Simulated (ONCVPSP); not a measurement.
**LDA (Perdew-Wang 92) ONCV dataset for vanadium, scalar-relativistic all-electron reference.**

vanadium, optimised norm-conserving Vanderbilt (ONCV), made with ONCVPSP 4.0.1 (LDA (Perdew-Wang 92), scalar-relativistic). Core [Ar], reference 3d3.5 4s1.5. Waves: 4s: rc 2.25 bohr, ncon 3, nbas 6, qcut 2.8 1/bohr, 2 projectors, debl 3 Ha; p scattering state at 0.03 Ha: rc 1.70 bohr, ncon 4, nbas 6, qcut 4.2 1/bohr, 2 projectors, debl 2.1 Ha; 3d: rc 1.90 bohr, ncon 4, nbas 8, qcut 9.6 1/bohr, 3 projectors, debl 3.7 Ha. Local part: polynomial inside 1.55 bohr (lpopt 5, dvloc0 4 Ha). Core correction: polynomial model core, fcfact 0.25.

All-electron outer shells of the reference configuration (LDA (PZ), scalar-relativistic, ld1.x):

| shell | level (eV) | outermost node (bohr) | outermost maximum (bohr) |
| --- | --- | --- | --- |
| 3p | -41.99 | 0.35 | 0.84 |
| 4s | -4.41 | 1.18 | 2.79 |
| 3d | -3.82 | – | 0.90 |

Task: Is a potential produced?

Result: No. ONCVPSP 4.0.1 stopped with "test_data: must have ncon+3 <= nbas <= ncon+5, l= 1": the input breaks a rule of the program on the basis size: nbas must lie between ncon + 3 and ncon + 5.

Cost: the ONCVPSP run behind this lasted 0.01 s of wall time on one thread (processor not recorded).
